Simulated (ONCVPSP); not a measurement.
radium (Ra), ONCV: configuration errors across variants

ONCVPSP 4.0.1 input, shortened (lines: element, Z, core and valence counts, functional; n l f; lmax; l rc ep ncon nbas qcut; lloc lpopt rc5 dvloc0; l nproj debl; icmod fcfact rcfact), PBE, scalar-relativistic:

```
  Ra 88.00   13    3        4      upf
    1    0    2.00
    2    0    2.00
    2    1    6.00
    3    0    2.00
    3    1    6.00
    3    2   10.00
    4    0    2.00
    4    1    6.00
    4    2   10.00
    4    3   14.00
    5    0    2.00
    5    1    6.00
    5    2   10.00
    6    0    2.00
    6    1    6.00
    7    0    2.00
    2
    0    2.70    0.00    4    7    5.00
    1    2.50    0.00    3    8    4.70
    2    2.50    0.25    3    7    4.00
    2    5    2.50    0.00
    0    2    2.40
    1    1    1.30
    2    0    1.40
    3    1.75    1.55
```

In the d channel the program set the typed energies aside and used 0.050 Ha.

All-electron excitation energies from the reference (eV): (1) 6s2 6p6 7s1 5.446; (2) 6s2 6p6 7s0 15.593; (3) 6s2 6p6 7s1.5 2.169; (4) 6s2 6p6 7s1 7p1 2.341.

1 further variants failed, have other tests or too few solved ones, and are left out.

A true bound ghost makes a file unfit for plane-wave use even where its test errors are small: the radial tests pick states by their node count and pass the ghost by.

Errors AE − PS in meV (a dash: test not solved or not reliable):

```
     change   (1)    (2)   (3)  (4)  bound ghosts  GHOST(+) flags above zero
       base  -1.8    -12  -0.5  +17          none                          s
s: qcut 3.2  -2.2    -15  -0.6  +16          none                       none
  s: qcut 4  -2.0    -13  -0.5  +16          none                       none
s: qcut 4.6  -1.9    -12  -0.5  +17          none                       none
s: qcut 6.4  -1.7  -10.0  -0.5  +17             s                       none
```

(1) Give the same row for: s: qcut 5.8.

Results:

(1) -1.7, -10, -0.5, +17; bound ghosts: s; GHOST(+) flags above zero: none.

Run times: 6 timed runs behind this took 4.1 to 4.3 s of wall time each (median 4.1 s), on one thread (processor not recorded).
